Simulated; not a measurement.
Question: Excited configurations of Sg III: one electron is placed in a higher orbital outside [Rn] 5f14 6d3. The ground configuration is [Rn] 5f14 6d3 7s1. Calculated with a radial shooting solver on a logarithmic mesh with Libxc functionals: scalar-relativistic Kohn-Sham, PBE, spin-unpolarised, spherical densities, finite nucleus; Fermi nuclear charge, rms radius 5.97 fm (estimated from 0.836 A^(1/3) + 0.57 fm). Excitation = E - E(ground); binding = E(ion) - E, where the ion is the core of charge +3; n* = 3/sqrt(2 binding) in atomic units, and the quantum defect is n - n*.

| outer orbital | excitation (eV) | binding (eV) | n* | quantum defect | eigenvalue (eV) | <r> (bohr) |
|---|---|---|---|---|---|---|
| 6f | 17.463 | 8.265 | 3.849 | 2.151 | -6.383 | 5.318 |
| 7p | 8.662 | 17.065 | 2.679 | 4.321 | -14.118 | 3.534 |
| 7f | 20.204 | 5.524 | 4.708 | 2.292 | -4.553 | 9.372 |

Estimate the row for 7d.

Answer: excitation (eV) 15.584; binding (eV) 10.144; n* 3.474; quantum defect 3.526; eigenvalue (eV) -8.367; <r> (bohr) 5.319. The Delta-SCF ionisation energy is 25.728 eV (NIST Atomic Spectra Database: 25.8 eV, semi-empirical). Self-interaction in the functional shifts the binding energies and quantum defects, so they are the method's values and not measured ones. Spin polarisation and multiplet splitting are left out, so open shells lie too high by an amount that depends on their filling. Spin-orbit splitting is averaged out at the scalar-relativistic level.

Beside tabulated values, note that spin-unpolarised runs miss the spin-polarisation part of the exchange energy of open shells, and scalar-relativistic runs lack spin-orbit coupling.

Timing: 6 timed runs behind this needed 0.17 to 0.19 s of wall time each (median 0.18 s), on one thread (processor not recorded).
